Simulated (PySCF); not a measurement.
**Dipole response of Po (polonium, neutral)**

[Xe] 4f14 5d10 6s2 6p4, high-spin 3P determinant. Computed with PySCF 2.14 in aug-cc-pVTZ-DK3 (9s8p6d3f, 84 functions), with scalar relativity by spin-free X2C-1e. Coupled (time-dependent) response in atomic units; α is the mean over directions.

```csv
method,mean α (bohr³),"α xx, yy, zz",C₆ (like pair),S(−4)
B3LYP,47.16,"43.45, 54.57, 43.45",571.5,556.9
```

S(−4) is the Cauchy moment in α(ω) = α(0) + S(−4) ω² + …

Reference α: 44 ± 4 bohr³ (recommended; Schwerdtfeger and Nagle, table of static dipole polarizabilities (2023 update)). Published C₆: 424.0 (Gould and Bucko (2016)).

Spin-orbit coupling is absent.

α(iu) at B3LYP:

```tsv
u (hartree)	α(iu) (bohr³)
0	47.16
0.0500	45.83
0.100	42.38
0.200	33.43
0.300	25.60
0.500	15.72
0.750	9.672
1.00	6.618
1.50	3.764
2.00	2.476
3.00	1.321
5.00	0.5536
```

A single London oscillator, α(iu) = α/(1 + u²/ω²), gives C₆ = (3/4) ω α². Matching the computed C₆ needs ω = 4 × 571.5 / (3 × 47.16²) = 0.343 hartree.

The components differ because the open shell of this determinant is not spherical; for a pure term their mean is the scalar polarisability.

Spin-orbit coupling is strong in this species (close to jj coupling), so the high-spin LS determinant is a model state, not a physical level.
